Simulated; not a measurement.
Reactions of `CC(F)CO`.

Isolated molecules relaxed with PBE0-D4/def2-TZVP; ΔE leaves out vibrations. CBS: MP2 limit from def2 TZ/QZ plus the TZ coupled-cluster correction, frozen cores. This one scheme is used for every species, atoms too. For atomizations the MP2-based limit and the directly extrapolated one differ by several kJ/mol either way, and by 10 to 25 for some Ge, Se and Sn compounds, so smaller differences from it don't rank the levels. No spin–orbit coupling; open shells (•) take unrestricted orbitals. Spin–orbit coupling would lower the free atoms: a little for C, F, O. Bonds to Br are less sure, by a few kJ/mol each and by 10 to 20 or more in all where they break to atoms, as the def2 sets lack core-valence functions. Scalar relativity is left out up to krypton. One conformer a species, not always the lowest.

(1) Order these by ΔE at CCSD(T)/CBS, lowest first. (Estimate.)
A. `CC(F)CO` + H₂O → `CC(O)CO` + H–F
B. `CC(F)CO` → 3 C• + F• + 7 H• + O•
C. `CC(F)CO` + HBr → `CC(F)CBr` + H₂O
D. `CC(F)CO` → `[CH]F` + `CCO`

Largest T1 diagnostic: 0.018, for `[CH]F`.

Results:

(1) C (-0.30 eV), A (+0.04 eV), D (+4.10 eV), B (+48.49 eV).

Wall-clock times of runs on species here (2 to 13 atoms): PBE0-D4/def2-TZVP relaxation (8 runs), 0.76 to 24 s each; PBE0-D4/def2-TZVP vibrational analysis (8 runs), 0.8 s to 2.5 min each. They ran on 2 to 4 threads of various AMD EPYC and Arm Neoverse processors (where recorded). Some hosts were shared, so the times are rough. The program was a development build.
